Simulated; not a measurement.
Vertical singlet–triplet gap (eV) of eight silicon and germanium compounds: PBE beside CAM-B3LYP, computed with an electronic-structure code for isolated molecules in the bases named; differences from unrounded values. The eight are the first of their class met in an unordered collection, after screening for sound electronic states; none was chosen by its value. Functionals give these values as differences of separate SCF runs (ΔSCF), EOM-CCSD as a root; each molecule has one DFT geometry for both levels.

```csv
molecule,basis,CAM-B3LYP,PBE,difference
"C3H6OSi, SMILES [SiH3][C@@H]1C=CO1",def2-SVPD,3.96,4.05,0.09
"SiFCl2Br, SMILES F[Si](Cl)(Cl)Br",def2-SVPD,6.74,5.98,-0.75
"C₂H₅ClOSi₂, SMILES C([SiH2]O)#C[SiH2]Cl",def2-SVPD,4.64,4.51,-0.13
"C3H7ClSi, SMILES C[SiH2]/C=C/Cl",def2-TZVPD,3.98,3.97,-0.01
"CH₃Cl₃Si, SMILES C[Si](Cl)(Cl)Cl",def2-SVPD,7.57,6.53,-1.04
"CH₆ClGeN, SMILES [CH3][Ge@H]([NH2])[Cl]",def2-SVPD,6.45,5.95,-0.51
"3-silylpropanenitrile (C₃H₇NSi), SMILES C(C#N)C[SiH3]",def2-SVPD,6.50,6.46,-0.04
"CH₁₀O₂Si₃, SMILES [Si@H](O[SiH2][SiH3])(O)C",def2-SVPD,5.99,5.36,-0.63
```

PBE lies below CAM-B3LYP in 7 and above it in 1 of the eight; the mean signed difference is -0.38 and the largest -1.04 eV.
